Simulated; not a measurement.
Z-matrix (Å, degrees):
```
Si
O 1 1.623
O 1 1.635 2 106.6
C 1 1.822 2 109.2 3 -125.2
F 1 1.597 2 111.5 3 116.8
H 2 0.959 1 117.5 3 -34.2
H 3 0.958 1 118.2 2 164.2
H 4 1.085 1 122.6 2 -132.0
H 4 1.085 1 122.1 2 48.7
```

Total charge 0; spin multiplicity 2.

(1) List the PBE0/def2-TZVPP orbital energies in eV. (Estimate.)

Results:

(1) The program gave: α occupied: -1803.93, -673.56, -522.91, -522.82, -278.75, -146.02, -100.74, -100.71, -100.65, -33.01, -28.68, -28.10, -19.66, -16.18, -14.92, -14.13, -12.70, -12.46, -12.02, -11.23, -10.72, -10.35, -9.74, -9.69, -7.43. α empty: 0.71, 1.55, 2.09, 2.40, 3.12, 3.88, 4.01, 5.03. β occupied: -1803.94, -673.55, -522.89, -522.82, -278.37, -146.02, -100.74, -100.71, -100.66, -33.00, -28.65, -28.07, -18.53, -16.08, -14.88, -14.11, -12.63, -12.41, -11.79, -11.07, -10.70, -10.25, -9.67, -9.50. β empty: -2.54, 0.77, 1.67, 2.30, 2.44, 3.20, 4.02, 4.31. ⟨S²⟩ = 0.754.
